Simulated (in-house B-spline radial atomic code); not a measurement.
Radial electron density of Db4+, [Rn] 5f14 (6d3/2)1. Computed with a radial B-spline atomic code at the basis-set limit: Dirac-Hartree-Fock, average of the jj configuration, Fermi nucleus of rms radius 5.95995 fm.

Columns: r (bohr), 4πr²n(r) (electrons per bohr), bar.

```
 0.00019    5.773 #
0.000238    8.004 ##
0.000297    10.89 ##
0.000372    14.71 ###
0.000464    19.57 ####
 0.00058    25.85 #####
0.000725    33.82 #######
0.000906    43.75 #########
 0.00113    55.84 ############
 0.00141    70.35 ###############
 0.00177    87.73 ##################
 0.00221    106.7 ######################
 0.00276    126.8 ###########################
 0.00345    146.5 ###############################
 0.00431    163.4 ##################################
 0.00538    174.9 #####################################
 0.00672    178.7 #####################################
  0.0084    174.2 ####################################
  0.0105    163.9 ##################################
  0.0131    154.3 ################################
  0.0164    153.7 ################################
  0.0205    167.6 ###################################
  0.0256    191.2 ########################################
   0.032    208.6 ############################################
    0.04      204 ###########################################
  0.0499    182.5 ######################################
  0.0624    172.2 ####################################
   0.078    191.4 ########################################
  0.0974    210.4 ############################################
   0.122    187.4 #######################################
   0.152    147.3 ###############################
    0.19    145.7 ##############################
   0.237      161 ##################################
   0.297      130 ###########################
   0.371    78.08 ################
   0.463    60.24 #############
   0.579    60.53 #############
   0.723    49.43 ##########
   0.904     33.2 #######
    1.13    20.98 ####
    1.41    11.93 ##
    1.76    5.377 #
     2.2    1.794 
    2.75   0.4437 
    3.44  0.08118 
     4.3  0.01005 
    5.37 0.0006711 
    6.71 1.806e-05
```

On this grid the curve has 5 maxima, near 0.00672, 0.032, 0.0974, 0.237, 0.579 bohr.

The 6d3/2 radial function P(r) = rR(r), positive near the nucleus, with its small component Q(r) (sign convention: Q ≈ (P' + κP/r)/2c):

| r (bohr) | P | Q |
| --- | --- | --- |
| 0.00431 | 0.001271 | 0.002812 |
| 0.00672 | 0.003469 | 0.00577 |
| 0.0105 | 0.009496 | 0.01121 |
| 0.0164 | 0.02505 | 0.01986 |
| 0.0256 | 0.06051 | 0.03028 |
| 0.04 | 0.1239 | 0.0357 |
| 0.0624 | 0.185 | 0.02466 |
| 0.0974 | 0.1301 | -0.003678 |
| 0.152 | -0.1194 | -0.02084 |
| 0.237 | -0.2454 | -0.003167 |
| 0.371 | 0.1429 | 0.0141 |
| 0.579 | 0.3738 | 0.001832 |
| 0.904 | -0.2049 | -0.008613 |
| 1.41 | -0.777 | -0.005526 |
| 2.2 | -0.6856 | -0.0008741 |
| 3.44 | -0.2462 | 0.0003889 |
| 5.37 | -0.02565 | 8.581e-05 |

Time and hardware: the run behind this took 1.7 s (wall time) on one thread (processor not recorded).
